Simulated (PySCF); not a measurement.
**Two-component Hartree-Fock for Th⁷³⁺ (thorium, charge +73)**

Start: [Ne] 3s2 3p5; 3p1/2 filled at m_j = -1/2, +1/2; 3p3/2 filled at m_j = -1/2, +1/2, +3/2. Calculated with PySCF 2.14 in an uncontracted even-tempered set (17 s from 28 bohr⁻², ratio 2.4; 15 p from 36 bohr⁻², ratio 2.4; 4 d from 130 bohr⁻², ratio 2.6; 4 f from 190 bohr⁻², ratio 2.6): generalised Hartree-Fock with the X2C-1e Hamiltonian and a Gaussian nucleus; one run each with spin-orbit coupling (SO) switched off, then screened by Boettger's factors.

```tsv
spinor shell	electrons	ε, spin-free (eV)	ε, screened SO (eV)	weight of nominal j (screened SO)	rms radius, screened SO (bohr)
1s1/2	2	-116727.6	-116655.8	1.000	0.0158
2s1/2	2	-26801.8	-26777.9	1.000	0.0633
2p1/2	2	-23497.7	-26065.0	1.000	0.0530
2p3/2	4	-23497.7	-22562.8	1.000	0.0620
3s1/2	2	-10596.6	-10588.7	1.000	0.154
3p1/2	2	-9635.9	-10309.4	1.000	0.145
3p3/2	3	-9635.9	-9382.6	1.000	0.160
```

| quantity | spin-free | screened SO |
| --- | --- | --- |
| E (hartree) | -19861.87864 | -19940.28775 |
| M_J | 3/2 | 3/2 |
| ⟨J²⟩ | 3.750 | 3.750 |
| ⟨L²⟩ | 2.000 | 2.114 |
| ⟨S²⟩ | 0.750 | 0.865 |

Each row is a mean over spinors that exchange with the open shell spreads, by up to 36.009 eV (3s1/2).

Breit and QED terms are absent; they matter most for the inner s and p1/2 levels.

Densities and radii are taken from the X2C orbitals without a picture-change correction, which distorts them close to the nucleus.

Without spin-orbit coupling the j labels of p, d and f shells carry no meaning; the spin-free column gives the mean over the occupied spinors of each nl shell.
